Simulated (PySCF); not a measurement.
Al(H)2(Me)(MeCN) (C3H8AlN), SMILES C(C)#N.[AlH2][CH3] (of its parts, which are bonded in the computed structure), neutral, multiplicity 1.

Geometry optimised at B3LYP-D3(BJ)/def2-SVP. The structure was generated by enumeration; whether it is a known compound was not checked.

All values below come from C-PCM-ωB97X/def2-SVP (PySCF).

The values are the electrostatic part of the solvation free energy, E(continuum) − E(gas) at the gas-phase geometry, in a cavity of scaled van der Waals radii (PySCF's table); cavitation and dispersion terms are not included. A continuum can't describe solvent molecules that bind to the metal. In vacuum the orbital gap is 10.73 eV. The dipole moment in vacuum is 8.37 D.

Computed values in water (ε = 78.36), chloroform (ε = 4.71), N,N-dimethylformamide (ε = 37.22):
```csv
solvent,ε,ΔG(elec) (kcal/mol),dipole (D),gap (eV)
water,78.36,-12.8,9.92,11.92
chloroform,4.71,-9.9,9.56,11.67
"N,N-dimethylformamide",37.22,-12.6,9.89,11.90
```
